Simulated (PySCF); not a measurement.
## Core binding energy against partial charge

Species: C₃H₁₂OSi₂.
Z-matrix (Å and degrees, PBE0-D3(BJ)/def2-SVP geometry), rows numbered from 1:
```
C 
C   1  1.5267
Si  2  1.8829  1  114.57
Si  3  2.3430  2  111.26  1   175.72
O   3  1.6734  2  112.66  1    58.05
C   5  1.3986  3  125.90  2   -84.28
H   1  1.1020  2  111.63  3    57.40
H   1  1.1015  2  111.81  3   177.62
H   1  1.1010  2  111.36  3   -62.54
H   2  1.1056  1  110.68  3  -120.49
H   2  1.1039  1  110.65  3   122.56
H   3  1.5053  2  108.42  1   -61.39
H   4  1.4965  3  110.11  2   -63.57
H   4  1.4956  3  111.04  2   176.15
H   4  1.4983  3  110.58  2    55.83
H   6  1.1064  5  112.26  3   -35.23
H   6  1.1016  5  109.15  3  -154.80
H   6  1.1050  5  111.82  3    86.04
```

Binding energies: delta-SCF UKS SCAN, pcX-2 on the ionised atom, pcseg-1 elsewhere, spin-free X2C in PySCF 2.14.0. Charges: PBE0/pcSseg-1 ground-state density, for the ionised atom.

```json
{"atom": "C2", "environment": "sp3 carbon bound to silicon", "C 1s (eV)": "290.07", "Mulliken (e)": "-0.587", "IAO (e)": "-0.551", "Hirshfeld (e)": "-0.160", "ESP (e)": "+0.007"}
{"atom": "C1", "environment": "methyl carbon", "C 1s (eV)": "290.69", "Mulliken (e)": "-0.299", "IAO (e)": "-0.400", "Hirshfeld (e)": "-0.112", "ESP (e)": "-0.294"}
{"atom": "C6", "environment": "methoxy carbon", "C 1s (eV)": "292.24", "Mulliken (e)": "-0.022", "IAO (e)": "-0.187", "Hirshfeld (e)": "-0.034", "ESP (e)": "-0.056"}
```

Problem. Give the correlation coefficient and slope of binding energy on charge for each scheme.

Solution. Hirshfeld: r = 0.99, slope 17.6 eV per e; IAO: r = 0.99, slope 6.0 eV per e; Mulliken: r = 0.97, slope 3.8 eV per e; ESP: r = 0.04, slope 0.3 eV per e. On 3 points no scheme stands out.

Problem. The point-charge model writes a binding energy as kq + V + constant, with V the potential of the other atoms' charges at the site. What does it give with the IAO charges?

Solution. V = Σ 14.40 eV Å × q/r over all other atoms: +6.13 eV at C2, +3.82 eV at C1, +1.30 eV at C6. Fitting binding energy − V to q gives k = 19.2 eV per e and leaves an rms residual of 0.01 eV, against 0.13 eV for the fit on q alone. The model has no term for differences in relaxation between sites.

The structure is a single PBE0-D3(BJ)/def2-SVP conformer in the gas phase; no vibrational or solvent corrections.

Time and hardware: of two timed runs behind this (inputs of 18 atoms), the shorter took 36 s of wall time and the longer 2.7 min, on one thread (processor not recorded). Of these: PBE0/pcSseg-1 NMR shielding, 36 s.
